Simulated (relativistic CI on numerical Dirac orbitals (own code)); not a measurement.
# Sg⁴⁺ (6d2) in a crystal field

Calculated by Dirac-Coulomb-Breit CI, separate exchange-only KLI orbitals for each configuration, QED by a radiative potential, valence Slater integrals scaled by 0.9, one configuration in a parametric crystal field (own radial code). With so little scaling, terms lie 10 to 35 % too far apart, which can change the order of excited levels.

Field parameters in Wybourne normalisation: D3d B²₀ = −7Dσ, B⁴₀ = −14Dq − 21Dτ, B⁴₃ = −14√(10/7) Dq. The field is a parameter set, without covalency.

S is read from ⟨S²⟩ = S(S + 1).

Levels (cm⁻¹, degeneracy): 0 (2), 337 (1), 1359 (2), 9043 (2), 9960 (1), 10233 (1), 14820 (2), 16619 (1), 17282 (2), 28451 (1), 29238 (1), 30149 (2).

Problem. Which field gives this pattern?
A. D3d, 10Dq = 25950, Dσ = -980, Dτ = -190 cm⁻¹
B. D3d, 10Dq = 25950, Dσ = -330, Dτ = -190 cm⁻¹
C. D3d, 10Dq = 25950, Dσ = 550, Dτ = -190 cm⁻¹
D. D3d, 10Dq = 25950, Dσ = -760, Dτ = -190 cm⁻¹

Solution. B. D3d, 10Dq = 25950, Dσ = -330, Dτ = -190 cm⁻¹, ground level with S = 0.94.
